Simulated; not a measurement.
Values are calculated unless marked as measured or tabulated.
Ionisation ladder of francium, from Fr XLV to Fr LXVI. Each ion is in the ground configuration listed by NIST, and IE = E(next ion) - E(this ion). Level of theory: non-relativistic Kohn-Sham, LDA (Slater exchange, Perdew-Wang correlation), spin-unpolarised, spherical densities, point nucleus; relativity is left out, which matters for an element this heavy (a radial shooting solver on a logarithmic mesh with Libxc functionals).

| species | configuration | E (hartree) | IE, Delta-SCF (eV) | -e(HOMO) (eV) | HOMO | <r> HOMO (bohr) | IE, NIST (eV) | kind | error (eV) |
|---|---|---|---|---|---|---|---|---|---|
| Fr XLV | [Kr] 4d7 | -21211.4634 | 2329.5 | 2296.1 | 4d | 0.343 | 2317 | theory | +12.5 |
| Fr XLVI | [Kr] 4d6 | -21125.8574 | 2396.5 | 2362.9 | 4d | 0.341 | 2384 | theory | +12.5 |
| Fr XLVII | [Kr] 4d5 | -21037.7892 | 2464.0 | 2430.1 | 4d | 0.339 | 2450 | theory | +14.0 |
| Fr XLVIII | [Kr] 4d4 | -20947.2384 | 2532.1 | 2498.0 | 4d | 0.337 | 2564 | theory | -31.9 |
| Fr XLIX | [Kr] 4d3 | -20854.1850 | 2600.7 | 2566.3 | 4d | 0.335 | 2631 | theory | -30.3 |
| Fr L | [Kr] 4d2 | -20758.6095 | 2669.9 | 2635.2 | 4d | 0.333 | 2706 | theory | -36.1 |
| Fr LI | [Kr] 4d1 | -20660.4925 | 2739.6 | 2704.6 | 4d | 0.331 | 2774 | theory | -34.4 |
| Fr LII | [Kr] | -20559.8156 | 3000.5 | 2966.9 | 4p | 0.343 | 3049 | theory | -48.5 |
| Fr LIII | [Ar] 3d10 4s2 4p5 | -20449.5483 | 3068.0 | 3034.2 | 4p | 0.342 | 3115 | theory | -47.0 |
| Fr LIV | [Ar] 3d10 4s2 4p4 | -20336.8009 | 3135.7 | 3101.8 | 4p | 0.340 | 3190 | theory | -54.3 |
| Fr LV | [Ar] 3d10 4s2 4p3 | -20221.5643 | 3203.7 | 3169.7 | 4p | 0.339 | 3257 | theory | -53.3 |
| Fr LVI | [Ar] 3d10 4s2 4p2 | -20103.8317 | 3271.7 | 3237.7 | 4p | 0.337 | 3556 | theory | -284.3 |
| Fr LVII | [Ar] 3d10 4s2 4p1 | -19983.5998 | 3339.6 | 3305.7 | 4p | 0.336 | 3635 | theory | -295.4 |
| Fr LVIII | [Ar] 3d10 4s2 | -19860.8707 | 3512.0 | 3479.0 | 4s | 0.340 | 3828 | theory | -316.0 |
| Fr LIX | [Ar] 3d10 4s1 | -19731.8073 | 3576.3 | 3544.7 | 4s | 0.339 | 3907 | semi-emp. | -330.7 |
| Fr LX | [Ar] 3d10 | -19600.3792 | 6391.3 | 6312.7 | 3d | 0.146 | 6365 | theory | +26.3 |
| Fr LXI | [Ar] 3d9 | -19365.5030 | 6549.5 | 6470.2 | 3d | 0.145 | 6516 | theory | +33.5 |
| Fr LXII | [Ar] 3d8 | -19124.8117 | 6709.2 | 6629.1 | 3d | 0.144 | 6678 | theory | +31.2 |
| Fr LXIII | [Ar] 3d7 | -18878.2540 | 6870.2 | 6789.5 | 3d | 0.143 | 6849 | theory | +21.2 |
| Fr LXIV | [Ar] 3d6 | -18625.7795 | 7032.5 | 6951.1 | 3d | 0.142 | 7013 | theory | +19.5 |
| Fr LXV | [Ar] 3d5 | -18367.3387 | 7196.2 | 7114.2 | 3d | 0.141 | 7172 | theory | +24.2 |
| Fr LXVI | [Ar] 3d4 | -18102.8829 | 7361.2 | 7278.5 | 3d | 0.141 | 7500 | theory | -138.8 |

Reference values: NIST Atomic Spectra Database (exp. = measured, semi-emp. = semi-empirical, theory = theoretical value adopted there). The ionisation energy per charge of the ion left behind rises most, in proportion, at Fr LX ([Ar] 3d10), from 60.616 to 106.52 eV. Relativity is left out here, which matters for elements this heavy. Spin polarisation and multiplet splitting are left out, so open shells lie too high by an amount that depends on their filling.

Beside tabulated values, note that spin-unpolarised runs miss the spin-polarisation part of the exchange energy of open shells.

Time and hardware: 23 timed runs behind this took 0.08 to 0.13 s of wall time each (median 0.1 s), on one thread (processor not recorded).
